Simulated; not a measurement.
PBE against PBE0 for SbF4, multiplicity 2. Each level is taken at its own relaxed geometries (where no basis is named, def2-TZVP with def2 ECPs; DFT functionals carry a dispersion term only where D3 is named).

The structure compared is the lowest at PBE0 among those that both levels reach and that pass the checks made (modes over 15 cm⁻¹, clear bonding, no singlet with degenerate open orbitals and, where defined, T1 under 0.022 for singlets or 0.03 for open shells and <S²> within 0.1 of the pure value). Its geometry at PBE0:

```xyz
5

Sb    -0.1122    -0.1594     0.3120
F      1.5501    -0.1915    -0.5268
F      0.3234     1.2633     1.5325
F     -1.0377     0.9166    -0.8935
F     -0.7236    -1.8290    -0.4244
```
Charge 0, spin multiplicity 2.

| quantity | PBE | PBE0 | PBE − PBE0 |
|---|---|---|---|
| [F][Sb]([F])([F])[F] (C3v) above [F][Sb]([F])([F])[F] (C2v) [F–Sb 1.86/1.91 against 1.86/1.92 Å; sorted bond angles differing by up to 43°, perhaps another electronic state] (kcal/mol) | 0.6 | 1.5 | -0.9 |
| shortest F–Sb bond (Å) | 1.898 | 1.862 | +0.036 |
| longest F–Sb bond (Å) | 1.965 | 1.924 | +0.040 |
| highest mode (cm⁻¹) | 624 | 682 | -58 |
| harmonic zero-point energy (kcal/mol) | 4.32 | 4.81 | -0.49 |

Energy differences are electronic, without zero-point terms. The ab initio and DFT runs are unrestricted. Only some starts were tried; other isomers or loose complexes may lie lower. Modes are matched by rank, not by symmetry. 

PBE0 is itself an approximate functional, so these are differences between two approximations. Differences are taken before rounding.
Like structures have the same bonds, angles within 12° and torsions within 30°; open shells and d-metal species must also agree within 0.045 Å and 12 % in the top mode, and such a diatomic may not be both longer by over 0.015 Å and stiffer by over 3 % at one level, to screen out the grossest mismatches of electronic state.
Spin–orbit coupling is left out, which matters for heavy atoms.
Bonds are judged by distance (1.2 times the sum of covalent radii, 1.32 for bridging hydrogen, 1.5 where pieces are held stiffly; atoms across a flat four-ring of two O, N, S or halogen bridges, and doubly bridged s-block atoms, are not joined).
